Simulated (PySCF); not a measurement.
Nuclear quadrupole coupling in Ni(AsH3)(CO)3

Compound: Ni(AsH3)(CO)3, C₃H₃AsNiO₃ (singlet state).
Structure used (PBE0-D3(BJ)/def2-SVP), in Å, numbered top down from 1:
```
atom  x, y, z in Å
Ni1   -0.0208   -0.0185   -0.6711
As2    0.0340    0.0260    1.6389
H3     0.6966    1.1644    2.3892
H4     0.7146   -1.0816    2.4193
H5    -1.2383    0.0257    2.4634
C6     1.6834   -0.0486   -1.2119
O7     2.7603   -0.0686   -1.5902
C8    -0.8506    1.4723   -1.2118
O9    -1.3547    2.4175   -1.6070
C10   -0.8946   -1.5115   -1.1280
O11   -1.4317   -2.4628   -1.4600
```

Field gradients from the PBE0/pcSseg-1 (pcSseg-2 on Ni) density (PySCF, non-relativistic), principal values in atomic units, ordered |Vxx| ≤ |Vyy| ≤ |Vzz|:

```json
{"atom": "Ni1", "Vxx": "-0.1028", "Vyy": "-0.1165", "Vzz": "0.2193"}
{"atom": "As2", "Vxx": "1.0326", "Vyy": "1.0329", "Vzz": "-2.0655"}
{"atom": "O7", "Vxx": "0.1374", "Vyy": "0.1914", "Vzz": "-0.3288"}
{"atom": "O9", "Vxx": "0.1380", "Vyy": "0.1912", "Vzz": "-0.3291"}
{"atom": "O11", "Vxx": "0.1359", "Vyy": "0.1925", "Vzz": "-0.3284"}
```

Question: Find the asymmetry η = (Vxx − Vyy)/Vzz and the couplings χ = eQV/h (234.96 MHz × Q in barn × V in au), with Q(61Ni) = 0.162 b, Q(75As) = 0.314 b, Q(17O) = −0.0256 b.

Answer: 
```
atom                   environment  nucleus     η  χzz (MHz)  χxx (MHz)  χyy (MHz)
 Ni1   nickel bonded to As and 3 C     61Ni  0.06       8.35      -3.91      -4.44
 As2  arsenic bonded to Ni and 3 H     75As  0.00     -152.4       76.2       76.2
  O7            oxygen bonded to C      17O  0.16      1.978     -0.826     -1.151
  O9            oxygen bonded to C      17O  0.16      1.980     -0.830     -1.150
 O11            oxygen bonded to C      17O  0.17      1.975     -0.817     -1.158
```

The gradient is axial or nearly so (η below 0.05) at As2. The tensor is traceless: Vxx + Vyy + Vzz = 0.

Question: What is Vzz at Ni1 in SI units (1 au = 9.71736 × 10²¹ V/m²)?

Answer: 0.2193 au = 2.131 × 10²¹ V/m².

Question: And the gradient at the other heavy atoms, for which no coupling is worked out here?

Answer: 
| atom | environment | Vzz (au) | η |
| --- | --- | --- | --- |
| C6 | carbon bonded to Ni and O | -0.807 | 0.01 |
| C8 | carbon bonded to Ni and O | -0.808 | 0.01 |
| C10 | carbon bonded to Ni and O | -0.807 | 0.01 |

Question: What couplings would deuterons (Q(2H) = 0.00286 b) have in place of the hydrogens, at this geometry?

Answer: 
| atom | bonded to | bond length (Å) | Vzz (au) | η | χzz (kHz) |
| --- | --- | --- | --- | --- | --- |
| H3 | As2 | 1.516 | 0.1537 | 0.05 | 103 |
| H4 | As2 | 1.516 | 0.1535 | 0.05 | 103 |
| H5 | As2 | 1.516 | 0.1536 | 0.05 | 103 |

Geometry: PBE0-D3(BJ)/def2-SVP; no solvent, vibrations or thermal averaging. The calculation is non-relativistic, for arsenic too. These gradients aren't converged with respect to the basis. Field gradients at transition-metal nuclei can change strongly with the functional.

The PBE0/pcSseg-1 Ni:pcSseg-2 NMR shielding run behind this (11 atoms in its input) took 63 s on one thread of Arm Neoverse V2, with a peak memory of 1.2 GiB. The host was shared, so the time is rough.
